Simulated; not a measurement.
Correlation energies from several functionals, in hartree. Species: Kr [Kr]; Ra2+ [Rn]; Li+ [He]; K12+ [He] 2s2 2p3; B2+ [He] 2s1. All-electron calculation, non-relativistic Kohn-Sham, exchange-only LDA, spin-polarised, spherical densities, point nucleus. Program: a radial shooting solver on a logarithmic mesh with Libxc functionals. Every spin shell is full or empty, so the densities are truly spherical. Functionals are evaluated on that one density, not self-consistently.

| functional | Kr | Ra2+ | Li+ | K12+ | B2+ |
|---|---|---|---|---|---|
| PW92 | -3.2661 | -9.1233 | -0.13341 | -0.64548 | -0.18891 |
| VWN5 | -3.2807 | -9.1594 | -0.13405 | -0.64867 | -0.18984 |
| Wigner | -1.9076 | -4.6654 | -0.10121 | -0.29312 | -0.11094 |
| PBE | -1.7604 | -5.3921 | -0.044064 | -0.21700 | -0.055221 |
| PBEsol | -2.0110 | -6.0290 | -0.055879 | -0.26650 | -0.070958 |
| LYP | -1.7486 | -4.7180 | -0.047557 | -0.26261 | -0.066951 |
| PW91 | -1.9080 | -5.7834 | -0.049845 | -0.25981 | -0.064943 |
| OP (B88) | -1.6875 | -4.6345 | -0.060196 | -0.26833 | -0.072704 |
| TPSS | -1.7640 | -5.3896 | -0.045180 | -0.22270 | -0.053409 |
| SCAN | -1.7586 | -5.4162 | -0.040152 | -0.22325 | -0.052828 |
| r2SCAN | -1.7728 | -5.4372 | -0.040152 | -0.22533 | -0.052909 |
| B95 | -2.1088 | -6.7257 | -0.049650 | -0.30159 | -0.067860 |
| Tao-Mo | -1.6817 | -5.2748 | -0.030608 | -0.19062 | -0.038227 |

Run times: 5 timed runs behind this took 0.09 to 0.38 s of wall time each (median 0.1 s), on one thread (processor not recorded).
